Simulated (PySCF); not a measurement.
Geometries of 2 isomers of CH6N2SeSi2, from PBE0-D3(BJ)/def2-SVP geometry optimisation, gas phase in PySCF. One conformer each, no zero-point energy, no frequencies.

**Question.** Which is lower in electronic energy at this level?
A.
```xyz
12
angstrom
N     -0.033    2.213    1.342
C     -0.414    1.191    0.945
Si    -1.019   -0.446    0.259
N     -2.533   -0.359   -0.526
Se     0.520   -1.096   -1.271
Si     2.375   -0.112   -0.333
H     -1.151   -1.337    1.440
H     -3.394   -0.438    0.003
H     -2.655    0.169   -1.382
H      2.379    1.358   -0.559
H      3.517   -0.753   -1.045
H      2.441   -0.416    1.125
```
B.
```xyz
12
angstrom
N      2.901   -1.025    0.162
C      2.130   -0.715    0.975
Se     0.903   -0.205    2.236
Si    -0.551    0.616    0.560
N      0.124    1.853   -0.420
Si    -1.156   -1.227   -0.749
H     -1.637    1.179    1.414
H      0.807    1.588   -1.124
H      0.359    2.752   -0.013
H     -2.213   -0.833   -1.729
H     -1.679   -2.295    0.153
H      0.052   -1.714   -1.477
```

**Answer.** A. That is `N#C[Si@@H](N)[Se][SiH3]`, 26.7 kcal/mol below the other.

```
                 SMILES                      atoms numbered as above       E (Eh)  relative (kcal/mol)  relative (kJ/mol)  dipole (D)
N#C[Si@@H](N)[Se][SiH3]  [N:1]#[C:2][Si@@H:3]([NH2:4])[Se:5][SiH3:6]  -3130.54446                  0.0                0.0        2.59
N#C[Se][Si@@H](N)[SiH3]  [N:1]#[C:2][Se:3][Si@@H:4]([NH2:5])[SiH3:6]  -3130.50199                 26.7              111.5        3.68
```

As drawn, the lower has an Si–C bond, which the higher lacks; the higher has an Si–Si bond, which the lower lacks.

Of two timed runs behind this (PBE0-D3(BJ)/def2-SVP geometry optimisation; inputs of 12 atoms), the shorter needed 3.1 min of wall time and the longer 3.5 min, on one thread of Arm Neoverse N1 or Arm Neoverse V2. The hosts were shared with other jobs.
